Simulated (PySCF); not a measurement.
## Highest orbital energy against ionisation energy along the 6p block

Calculated with PySCF 2.14, no spin-orbit coupling. Each cell gives −ε(HOMO) / ΔSCF in eV; NIST values include spin-orbit coupling, (s) semi-empirical, (t) theoretical.

```tsv
species	UHF	LDA	PBE	PBE0	r2SCAN	NIST (lowest levels)
Tl⁺ (aug-cc-pwCVTZ-DK3, spin-free X2C)	18.712 / 18.349	16.649 / 20.954	16.272 / 20.512	17.123 / 20.180	16.507 / 20.356	20.428
Pb⁺ (aug-cc-pwCVTZ-DK3, spin-free X2C)	13.512 / 13.235	10.352 / 13.954	10.243 / 13.738	11.213 / 13.767	10.548 / 13.839	15.032
Bi⁺ (aug-cc-pwCVTZ-DK3, spin-free X2C)	15.699 / 15.325	12.134 / 16.007	12.022 / 15.780	13.108 / 15.841	12.385 / 15.929	16.703
Po⁺ (aug-cc-pwCVTZ-DK3, spin-free X2C)	17.929 / 17.476	13.920 / 18.056	13.818 / 17.838	15.028 / 17.942	14.265 / 18.073	19.3 ± 1.7 (s)
At⁺ (aug-cc-pwCVTZ-DK3, spin-free X2C)	17.326 / 16.658	13.983 / 18.094	13.774 / 17.744	14.908 / 17.746	14.019 / 17.686	17.88 ± 0.02 (s)
Rn⁺ (aug-cc-pwCVTZ-DK3, spin-free X2C)	19.586 / 18.837	15.818 / 20.177	15.611 / 19.824	16.862 / 19.864	15.916 / 19.810	18.99 ± 0.06 (t)
```

Task: How far is −ε(HOMO) from ΔSCF on average for each method, and why?

Result: UHF 0.48 eV; LDA -4.06 eV; PBE -3.95 eV; PBE0 -2.85 eV; r2SCAN -3.68 eV. Hartree-Fock orbital energies lack relaxation and so exceed the ΔSCF value; semilocal functionals have convex E(N) from self-interaction, so their HOMO lies far too high; exact exchange moves hybrids part of the way back.

Time and hardware: 3 of the runs behind this (PySCF) took 4.5 to 76 s of wall time each, on one thread of Arm Neoverse V1 or Arm Neoverse V2. The hosts were shared with other jobs, which can slow a run. Work shared with other runs, such as the integrals, isn't counted.
